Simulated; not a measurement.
`[GeH3][SiH2][GeH3]` + `CSC(O)[SiH3]` → `CS[SiH2][GeH3]` + `O[CH]([SiH3])[GeH3]`  (redistribution)

Gas-phase electronic energies from the program, PBE0-D4/def2-TZVP geometries. CBS: MP2 limit from def2 TZ/QZ plus the TZ coupled-cluster correction, frozen cores. Functionals use def2-TZVPP. For Ge outer-core shells are correlated without core-valence functions, which leaves a few kJ/mol of doubt a bond. Scalar relativity is left out up to krypton. One conformer a species, not always the lowest.

Question: Is it downhill or uphill in electronic energy at CCSD(T)/CBS, and by how much? (Estimate.)

Answer: The calculation gave: Downhill: ΔE = -11.3 kcal/mol.

Question: What do these levels give: r2SCAN-D4, PBE0-D4, PBE0, HF/def2-TZVPP, MP2/def2-TZVPP, CCSD(T)/def2-TZVPP? (Estimate.)

Answer: Computed: r2SCAN-D4 -9.7, PBE0-D4 -9.3, PBE0 -9.0, HF/def2-TZVPP -12.0, MP2/def2-TZVPP -12.0, CCSD(T)/def2-TZVPP -10.9 kcal/mol.

Largest T1 diagnostic among the species: 0.012.

From PBE to PBE0 (25 % exact exchange), in def2-TZVPP and without D4, ΔE moves by −0.8 kcal/mol.

Wall-clock times of runs on species here (11 to 13 atoms): PBE0-D4/def2-TZVPP single point (4 runs), 2.3 to 6.5 s each; CCSD(T)/def2-TZVPP single point (4 runs), 56 s to 6.5 min each. They ran on 4 threads of various Arm Neoverse and Intel Xeon processors. The hosts were shared with other jobs. The program was a development build.
